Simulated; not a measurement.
Ideal-gas functions of `[OH][GeH]([Cl])[Br]` at 800 K and 1 bar, from a frequency run at PBE0-D4/def2-TZVP.

Molar mass 205.98 g/mol, point group C1 (symmetry number 1), electronic degeneracy 1, moments of inertia 148.349, 384.021, 487.331 u Å². Harmonic wavenumbers (cm⁻¹, unscaled): 125, 148, 200, 246, 315, 432, 693, 702, 747, 944, 2227, 3882.

Use S(trans) = R[1.5 ln M + 2.5 ln T − 1.1517]; rotational temperatures θ = 24.2544 K / I; S(rot) = R[ln(√π/σ · √(T³/θAθBθC)) + 1.5]; for each mode x = 1.438777 ν̃/T, S = R[x/(eˣ − 1) − ln(1 − e⁻ˣ)] and H = RT x/(eˣ − 1); 1 cm⁻¹ = 0.0119627 kJ/mol; R = 8.31446 J/(mol·K).

By hand: the entropy, in J/(mol·K).

Translation 195.8. Rotation: θ = 0.1635, 0.0632, 0.0498 K, giving 132.1. Vibration, mode by mode: 20.74, 19.34, 16.86, 15.16, 13.15, 10.62, 7.00, 6.91, 6.46, 4.85, 0.77, 0.06, in all 121.9. Electronic 0.0. Sum 449.8 J/(mol·K).

By hand: H − E and G − E in kJ/mol, counted from the electronic energy.

Zero-point energy ½ × 10661 × 0.0119627 = 63.8; thermal vibration 44.8; translation, rotation and pV give 4 RT = 26.6. H − E = 135.2 kJ/mol, and G − E = 135.2 − 800 × 449.8/1000 = -224.6 kJ/mol.

Vibration gives 27 % of the entropy, 40.1 J/(mol·K) of it from the modes under 150 cm⁻¹: soft modes count most, and the harmonic formula is weakest for them. The sum counts one conformer and one mirror image; others add a mixing term.

Wall times of runs on this molecule (6 atoms): PBE0-D4/def2-TZVP relaxation, 29 s; PBE0-D4/def2-TZVP vibrational analysis, 1.7 min. They ran on 4 threads of Arm Neoverse V1. The hosts were shared with other jobs. The program was a development build.
